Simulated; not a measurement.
Species: neutral mercury. Configuration: [Hg]. Calculated with a radial shooting solver on a logarithmic mesh with Libxc functionals: scalar-relativistic Kohn-Sham, PBE, spin-polarised, spherical densities, point nucleus.

Normalised radial functions P(r) = r R(r), r in bohr:

r,4f,5d,6s
0.003332,0.0000,0.0002,0.0549
0.005257,0.0000,0.0007,0.0646
0.008294,0.0001,0.0025,0.0647
0.01309,0.0004,0.0080,0.0435
0.02065,0.0020,0.0243,-0.0089
0.03257,0.0097,0.0670,-0.0782
0.05139,0.0420,0.1555,-0.0969
0.08044,0.1517,0.2682,0.0110
0.1269,0.4494,0.2645,0.1443
0.2002,0.9811,-0.0543,0.0027
0.3159,1.4432,-0.4268,-0.2085
0.4985,1.3200,-0.1469,0.0909
0.7865,0.7082,0.6132,0.3068
1.241,0.2017,0.8953,-0.2041
1.958,0.0255,0.5811,-0.6659
3.089,0.0011,0.2181,-0.5522
4.873,0.0000,0.0447,-0.2158
7.689,0.0000,0.0038,-0.0350

4f: eigenvalue -95.887 eV, 0 radial nodes, <r> = 0.483 bohr, 90 % of the charge inside 0.772 bohr. 5d: eigenvalue -9.860 eV, 2 radial nodes at r = 0.189, 0.547 bohr, <r> = 1.50 bohr, 90 % of the charge inside 2.35 bohr. 6s: eigenvalue -6.817 eV, 5 radial nodes at r = 0.0194, 0.0780, 0.201, 0.455, 1.08 bohr, <r> = 2.70 bohr, 90 % of the charge inside 4.06 bohr.

Cost: the calculation behind this took 0.4 s of wall time on one thread (processor not recorded).
